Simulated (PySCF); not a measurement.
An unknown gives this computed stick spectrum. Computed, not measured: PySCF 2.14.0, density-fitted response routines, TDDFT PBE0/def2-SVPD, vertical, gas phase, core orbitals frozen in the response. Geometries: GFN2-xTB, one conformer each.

| state | E (eV) | λ (nm) | f |
| --- | --- | --- | --- |
| S1 | 4.48 | 276.8 | 0.380 |
| S2 | 4.95 | 250.3 | 0.0000 |
| S3 | 5.06 | 245.3 | 0.0000 |
| S4 | 5.53 | 224.0 | 0.0000 |
| S5 | 5.86 | 211.6 | 0.0000 |
| S6 | 6.10 | 203.3 | 0.0004 |

Triplets computed (Tamm–Dancoff): 2.56, 4.65 eV.

Orbital energies (eV): HOMO-3 -8.79, HOMO-2 -8.68, HOMO-1 -7.91, HOMO -6.26, LUMO -1.42, LUMO+1 0.19, LUMO+2 0.76.

Problem. Which candidate is it? All have the formula C7H6O.
A. `C#CC1=CCCC1=O`
B. `Oc1cccc2c1C2`
C. `C(/C(OC)=C\C#C)#C`
D. `C#CC(=O)C(=C)C=C`

Solution. C. Its S1 lies at 4.48 eV; the nearest of the others has S1 at 3.78 eV. S1 is HOMO→LUMO (96%). Löwdin shares by element: HOMO carbon 52% or more, oxygen 14% (atoms not listed hold the other 34%); LUMO carbon 66% or more (atoms not listed hold the other 34%). At the same level the other candidates give, for their lowest levels:
- `Oc1cccc2c1C2`: 5.26 eV (f 0.002); 5.80 eV (f 0.002); 6.08 eV (f 0.001); 6.39 eV (f 0.000); 6.42 eV (f 0.005); T1 4.01 eV; HOMO -6.77, LUMO -0.21 eV
- `C#CC(=O)C(=C)C=C`: 3.60 eV (f 0.003); 4.06 eV (f 0.049); 4.73 eV (f 0.013); 5.52 eV (f 0.032); 5.58 eV (f 0.103); T1 2.84 eV; HOMO -7.29, LUMO -2.35 eV
- `C#CC1=CCCC1=O`: 3.78 eV (f 0.000); 5.02 eV (f 0.181); 5.05 eV (f 0.000); 5.71 eV (f 0.000); 6.19 eV (f 0.100); T1 3.17 eV; HOMO -7.30, LUMO -1.79 eV

Shape of the structure used: `[CH:1]#[C:2]/[CH:3]=[C:4](\[C:5]#[CH:6])[O:7][CH3:8]`: C3–C4–O7–C8 180°.

Run times: 4 timed runs behind this (TDDFT PBE0/def2-SVPD; inputs of 14 atoms) needed 28 to 89 s of wall time each, on one thread of Intel Xeon Platinum 8259CL or Intel Xeon Platinum 8488C (where recorded). Some hosts were shared with other jobs, which can slow a run.
